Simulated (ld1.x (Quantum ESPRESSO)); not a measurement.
**Transferability test, ultrasoft potential for Pd (Z = 46)**

```
Element                 : palladium
Generator               : ld1.x (Quantum ESPRESSO) 7.5
Type                    : ultrasoft
Functional              : LDA (PZ)
Relativity              : fully relativistic
Frozen core             : [Kr]
Valence charge          : 10
Reference configuration : 4d7 5s0 5p0 (charge +3)
Partial waves           : 5s (bound, empty): rcut 1.30, rcutus 1.80 bohr; 5s channel at 2.45 Ry: rcut 1.30, rcutus 1.80 bohr; 5p (bound, empty): rcut 2.50, rcutus 2.85 bohr; 5p channel at -0.7 Ry: rcut 2.50, rcutus 2.85 bohr; 4d (bound): rcut 1.40, rcutus 1.95 bohr; 4d channel at -0.2 Ry: rcut 1.40, rcutus 1.95 bohr; 4f channel at 0.05 Ry: rcut 2.05, rcutus 2.85 bohr; 4f channel at 1.45 Ry: rcut 2.05, rcutus 2.85 bohr
Local potential         : all-electron potential smoothed inside 2.15 bohr (lloc = -1)
Core correction         : a·sin(br)/r model core inside 1.35 bohr
Augmentation charge     : built from norm-conserving waves at rcut, not smoothed further
```

Open shells are filled in proportion to 2j + 1 (rel_dist='average').

Energies are relative to the spin-unpolarised reference configuration 4d7 5s0 5p0; without spin polarisation the order of configurations can differ from experiment. Not all tests gave a result: 1 of 7 tests not solved or not reliable. Left out of the table: 4d9 5s1 5p0 (solver errors, printed error -4.8 eV).

Its overlap operator is not positive definite in a basis up to 400 Ry (lowest eigenvalue s -0.09), so the file is unfit for use: the generalised eigenproblem breaks down once the basis is large enough, and its test numbers describe a broken file.

```tsv
valence configuration	charge	ΔE all-electron (eV)	error AE − PS (meV)
4d10 5s0 5p0	0	-65.067	-2414
4d9 5s0 5p0	+1	-55.674	-1458
4d8 5s0 5p0	+2	-34.593	-443
4d6 5s0 5p0	+4	49.547	-520
4d9.5 5s0 5p0	+0.5	-61.695	-1986
4d9 5s0 5p1	0	-59.750	-1318
```

A Bessel basis up to 400 Ry misses an occupied level by 0.24 Ry, so cutoffs and ghosts were not judged.

Timing: the calculation behind this took 2.3 s on one thread (processor not recorded).
